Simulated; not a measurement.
A set of 12 reactions (redistribution), with CCSD(T)/CBS values in kJ/mol:

| reaction | ΔE |
| --- | --- |
| `CC1=CC(C)=[O+][B-](C)(O)O1` + `[Cl][GeH]([Cl])[SeH]` → `CC1=CC(C)=[O+][B-](O)(Cl)O1` + `[CH3][GeH]([Cl])[SeH]` | -25.2 |
| `ClC[SiH2]B(Cl)Cl` + `CCO[SiH3]` → `CCB(Cl)Cl` + `[SiH3]O[SiH2]CCl` | -217.9 |
| `NCS[SiH2]O` + `[SiH3][AlH][SnH3]` → `O[SiH2][AlH][SnH3]` + `NCS[SiH3]` | 40.7 |
| `C#C[O][Ga]([OH])[Cl]` + `C=[N][GeH2][CH3]` → `C=[N][Ga]([OH])[Cl]` + `C#C[O][GeH2][CH3]` | 2.1 |
| `CB[SiH2][SiH2]F` + `B[S][GeH3]` → `BS[SiH2]BC` + `F[SiH2][GeH3]` | -22.3 |
| `CC[SiH](N)F` + `C[N](C)[Al]([Cl])[Cl]` → `CN(C)[SiH](N)F` + `C[CH2][Al]([Cl])[Cl]` | 22.3 |
| `O[Si](O)(F)[SiH2]Cl` + `O[SiH2]N[SiH2]F` → `O[Si](O)(F)N[SiH2]F` + `O[SiH2][SiH2]Cl` | -9.6 |
| `CB[SiH2][SiH2]F` + `[AlH2][SeH]` → `F[SiH2][SeH]` + `CB[SiH2][AlH2]` | 45.6 |
| `O[CH2][GeH2][OH]` + `OBN[SiH3]` → `[OH][GeH2][SiH3]` + `OBNCO` | 58.2 |
| `CB[SiH2][SiH2]F` + `NB(O)O` → `CB[SiH2]O` + `NB(O)[SiH2]F` | 52.4 |
| `C[Si](Cl)(Cl)[GeH3]` + `F[SiH]([AlH2])S` → `C[Si](S)(Cl)Cl` + `F[SiH]([AlH2])[GeH3]` | 9.6 |
| `C=C[SiH](C)F` + `BrC1BB1` → `C=C[SiH](F)Br` + `CC1BB1` | -87.2 |

Program: an electronic-structure code. Geometries: PBE0-D4/def2-TZVP. ΔE: electronic, gas phase. CCSD(T)/CBS adds triple-zeta CCSD(T) − MP2 to the extrapolated MP2 energy (def2 sets, frozen cores). This one scheme is used for every species. Functionals use def2-TZVPP. B3LYP here is the variant with VWN-RPA as its local correlation; programs differ in this. Elements past krypton have def2 core potentials. For Br, Ga, Ge, Se, Sn outer-core shells are correlated without core-valence functions, which leaves a few kJ/mol of doubt a bond. Scalar relativity is left out up to krypton. One conformer a species, not always the lowest. Close contacts that the SMILES don't draw, and that count in the energies: S···Al 2.53 Å in `F[SiH]([AlH2])S`; H···B 1.41 Å in `BrC1BB1`; H···B 1.47 Å in `CC1BB1`.

Task: Give the mean, mean absolute and largest difference (level minus CCSD(T)/CBS, kJ/mol) for: PBE-D4, r2SCAN-D4, B3LYP-D4, ωB97X-V, r2SCAN, PBE0, HF/def2-TZVPP, MP2/def2-TZVPP, CCSD/def2-TZVPP, CCSD(T)/def2-TZVPP, HF/def2-QZVPP, MP2/def2-QZVPP, HF/CBS(def2), MP2/CBS(def2). (Estimate.)

Result: the program gave:
```tsv
level	mean	mean absolute	largest
PBE-D4	2.9	8.4	-25.6
r2SCAN-D4	1.9	4.5	-11.7
B3LYP-D4	1.7	3.7	14.0
ωB97X-V	0.1	2.7	-6.9
r2SCAN	1.9	4.5	-11.9
PBE0	1.1	5.5	-19.7
HF/def2-TZVPP	-1.1	5.7	-21.2
MP2/def2-TZVPP	0.8	2.6	-8.5
CCSD/def2-TZVPP	0.8	1.9	4.0
CCSD(T)/def2-TZVPP	1.6	2.1	5.1
HF/def2-QZVPP	-1.5	5.9	-21.7
MP2/def2-QZVPP	-0.2	2.7	-10.9
HF/CBS(def2)	-1.5	5.9	-21.8
MP2/CBS(def2)	-0.7	3.1	-11.5
```

The largest T1 diagnostic in the set is 0.016, for `CC1=CC(C)=[O+][B-](O)(Cl)O1` (customary mark 0.02).

CCSD(T)/CBS is a level of theory with its own doubt, and the functionals carry their triple-zeta basis error, so these figures describe this set and don't rank the functionals.

Wall times of runs on species here (5 to 21 atoms): PBE-D4/def2-TZVPP single point (46 runs), 0.95 to 15 s each on 2 to 4 threads, plus one NVIDIA H100 GPU for 4 of the runs; B3LYP-D4/def2-TZVPP single point (46 runs), 1.8 to 14 s each on 2 to 4 threads, plus one NVIDIA H100 GPU for 4 of the runs; wB97X-V/def2-TZVPP single point (46 runs), 2.8 to 17 s each on 2 to 4 threads, plus one NVIDIA H100 GPU for 4 of the runs; CCSD(T)/def2-QZVPP single point (3 runs), 9.1 to 39 s each on one NVIDIA H100 GPU, with 2 threads; PBE0-D4/def2-TZVP relaxation (46 runs), 8 s to 2.4 min each on 2 to 4 threads, plus one NVIDIA H100 GPU for 6 of the runs; PBE0-D4/def2-TZVP vibrational analysis (37 runs), 34 s to 4.4 min each on 2 to 4 threads, plus one NVIDIA H100 GPU for one of the runs. They ran on various AMD EPYC, Arm Neoverse and Intel Xeon processors (where recorded). Some hosts and some GPUs were shared with other jobs. The program was a development build.
